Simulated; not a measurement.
Gas-phase electronic energies from the program, PBE0-D4/def2-TZVP geometries. CBS: MP2 limit from def2 TZ/QZ plus the TZ coupled-cluster correction, frozen cores. DFT in def2-TZVPP. B3LYP here is the variant with VWN-RPA as its local correlation; programs differ in this. HSE06 is defined as in plane-wave codes. One conformer a species, not always the lowest.

Consider the substitution at a C–Si bond: `C[SiH](C)C#N` + `CCO` → `CCOC#N` + `C[SiH2]C`.

`C[SiH](C)C#N`:

Cartesian coordinates in Å:
```
C -1.069 -0.526 1.163
Si -0.295 0.359 -0.279
C 1.534 0.643 -0.083
C -0.538 -0.707 -1.786
N -0.678 -1.382 -2.709
H -2.130 -0.708 0.986
H -0.972 0.074 2.071
H -0.581 -1.488 1.335
H -1.008 1.626 -0.580
H 2.059 -0.302 0.071
H 1.726 1.286 0.779
H 1.952 1.126 -0.968
```

`CCO`:

Cartesian coordinates in Å:
```
C 0.083 0.535 0.735
C 0.127 -0.614 -0.249
O -0.814 -0.478 -1.294
H 0.788 0.372 1.555
H -0.919 0.643 1.156
H 0.353 1.479 0.251
H -0.127 -1.551 0.252
H 1.143 -0.729 -0.651
H -0.633 0.344 -1.756
```

`CCOC#N`:

Cartesian coordinates in Å:
```
C -0.647 0.457 -0.803
C -0.252 -0.761 -0.016
O 1.150 -0.711 0.384
C 1.445 0.223 1.207
N 1.741 1.055 1.952
H -1.696 0.372 -1.097
H -0.042 0.554 -1.706
H -0.537 1.364 -0.205
H -0.851 -0.880 0.890
H -0.311 -1.674 -0.606
```

`C[SiH2]C`:

Cartesian coordinates in Å:
```
C 0.856 1.248 -0.460
Si -0.467 -0.074 -0.551
C -0.434 -1.181 0.958
H 0.830 1.890 -1.343
H 1.851 0.799 -0.398
H 0.715 1.880 0.420
H -0.263 -0.897 -1.777
H -1.807 0.571 -0.666
H 0.532 -1.683 1.051
H -1.208 -1.949 0.897
H -0.604 -0.603 1.869
```

| level | ΔE (kcal/mol) | difference from CCSD(T)/CBS |
| --- | --- | --- |
| PBE-D4 | 24.0 | -5.5 |
| revPBE-D4 | 24.0 | -5.5 |
| BLYP-D4 | 24.8 | -4.7 |
| r2SCAN-D4 | 25.1 | -4.4 |
| B97M-V | 25.2 | -4.3 |
| PBE0-D4 | 25.3 | -4.2 |
| B3LYP-D4 | 25.8 | -3.7 |
| r2SCANh-D4 | 25.5 | -4.0 |
| r2SCAN0-D4 | 26.0 | -3.5 |
| BHLYP-D4 | 27.1 | -2.4 |
| CAM-B3LYP-D4 | 26.1 | -3.4 |
| ωB97X-V | 26.2 | -3.3 |
| ωB97M-V | 27.8 | -1.7 |
| B2PLYP | 27.1 | -2.4 |
| PBE-QIDH | 27.1 | -2.4 |
| PBE | 23.9 | -5.6 |
| revPBE | 24.5 | -5.0 |
| BLYP | 24.8 | -4.7 |
| r2SCAN | 25.1 | -4.4 |
| PBE0 | 25.2 | -4.3 |
| B3LYP | 25.7 | -3.8 |
| r2SCANh | 25.5 | -4.0 |
| r2SCAN0 | 25.9 | -3.6 |
| HSE06 | 25.2 | -4.3 |
| BHLYP | 26.7 | -2.8 |
| CAM-B3LYP | 25.9 | -3.6 |
| LC-ωPBE | 26.1 | -3.4 |
| HF/def2-SVP | 24.7 | -4.8 |
| MP2/def2-SVP | 24.9 | -4.6 |
| CCSD/def2-SVP | 24.6 | -4.9 |
| CCSD(T)/def2-SVP | 23.9 | -5.6 |
| HF/def2-TZVPP | 27.3 | -2.2 |
| SCS-MP2/def2-TZVPP | 29.1 | -0.4 |
| CCSD/def2-TZVPP | 28.8 | -0.7 |
| CCSD(T)/def2-TZVPP | 28.4 | -1.1 |
| MP2/def2-QZVPP | 30.1 | 0.6 |
| SCS-MP2/def2-QZVPP | 29.8 | 0.3 |
| HF/CBS(def2) | 27.4 | -2.1 |
| MP2/CBS(def2) | 30.6 | 1.1 |
| CCSD/CBS(def2) | 29.9 | 0.4 |
| CCSD(T)/CBS | 29.5 | 0 |

Q: What do rigid-rotor, harmonic-oscillator terms from PBE0-D4/def2-TZVP frequencies (298.15 K, 1 bar) make of the CCSD(T)/CBS value? (An estimate is asked.)

A: The calculation gave: ΔZPE = -1.1 kcal/mol, ΔH = +28.1 kcal/mol, ΔS = -11 J/(mol·K), ΔG = +28.9 kcal/mol.

Largest T1 diagnostic among the species: 0.013.

Leaving LDA and LC-ωPBE aside and taking each functional with its dispersion term where it has one, the values spread over 3.8 kcal/mol, from PBE-D4 to ωB97M-V. LDA lies −2.4 kcal/mol from PBE without D4. From BLYP to BHLYP (50 % exact exchange), in def2-TZVPP and without D4, ΔE moves by +2.0 kcal/mol.

CCSD(T)/CBS has its own doubt, a few kJ/mol and more with outer-core shells, so smaller differences from it don't rank the levels.

Wall-clock times of runs on species here (9 to 12 atoms): LC-wPBE/def2-TZVPP single point, 1.2 s on 2 threads; PBE-D4/def2-TZVPP single point (4 runs), 1.2 to 2.3 s each on 2 to 4 threads; CAM-B3LYP-D4/def2-TZVPP single point (4 runs), 1.6 to 2.8 s each on 2 to 4 threads; r2SCANh-D4/def2-TZVPP single point (4 runs), 2 to 3.7 s each on 2 to 4 threads; wB97M-V/def2-TZVPP single point (4 runs), 4.5 to 8.5 s each on 2 to 4 threads; PBE0-D4/def2-TZVP vibrational analysis (4 runs), 63 s to 2.3 min each on 2 to 4 threads. The processor was AMD EPYC 9R45 (where recorded). Some hosts were shared, so the times are rough. The program was a development build.
